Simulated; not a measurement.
Reactions of `B[SiH](C)BF`.

Isolated molecules relaxed with PBE0-D4/def2-TZVP; ΔE leaves out vibrations. CBS: MP2 limit from def2 TZ/QZ plus the TZ coupled-cluster correction, frozen cores. This one scheme is used for every species. For Se outer-core shells are correlated without core-valence functions, which leaves a few kJ/mol of doubt a bond. Scalar relativity is left out up to krypton. One conformer a species, not always the lowest. Close contacts that the SMILES don't draw, and that count in the energies: F···B 1.87 Å in `B[SiH2]C(B)F`.

```
                                                     reaction  HF/CBS(def2) (kcal/mol)
                    `B[SiH](C)BF` + NH₃ → `C[SiH](N)BF` + BH₃                    -18.5
`B[SiH](C)BF` + `SC1N[SiH2]1` → `FBC1N[SiH2]1` + `B[SiH](C)S`                    -39.7
        `B[SiH](C)BF` + `C#C[SeH]` → `C#C[Se]BF` + `B[SiH2]C`                    -23.8
              `B[SiH](C)BF` + `C#CS` → `C#CBF` + `B[SiH](C)S`                    -46.4
                               `B[SiH](C)BF` → `B[SiH2]C(B)F`                     59.5
              `B[SiH](C)BF` + SiH₄ → `B[SiH](C)[SiH3]` + `BF`                     -6.0
  `B[SiH](C)BF` + `FC1(S)C=N1` → `FBC1(F)C=N1` + `B[SiH](C)S`                    -39.0
  `B[SiH](C)BF` + `N[SiH](O)F` → `B[SiH](O)F` + `C[SiH](N)BF`                      9.7
          `B[SiH](C)BF` + `BB(C)F` → `BB(F)BF` + `B[SiH](C)C`                      5.7
              `B[SiH](C)BF` + SiH₄ → `B[SiH](C)B[SiH3]` + H–F                     42.6
```

Q: Give the CCSD(T)/CBS values in the same order. (Best estimate.)

A: The calculation gave: -12.9, -37.5, -22.9, -42.6, 51.5, -7.1, -35.9, 11.6, 7.3, 34.1 kcal/mol.

Largest T1 diagnostic: 0.015, for `B[SiH](C)B[SiH3]`.

Wall-clock times of runs on species here (2 to 15 atoms): PBE0-D4/def2-TZVP relaxation (25 runs), 0.76 s to 1.8 min each; PBE0-D4/def2-TZVP vibrational analysis (19 runs), 1.2 s to 5.8 min each. They ran on 2 to 4 threads of various AMD EPYC, Arm Neoverse and Intel Xeon processors (where recorded). Some hosts were shared, so the times are rough. The program was a development build.
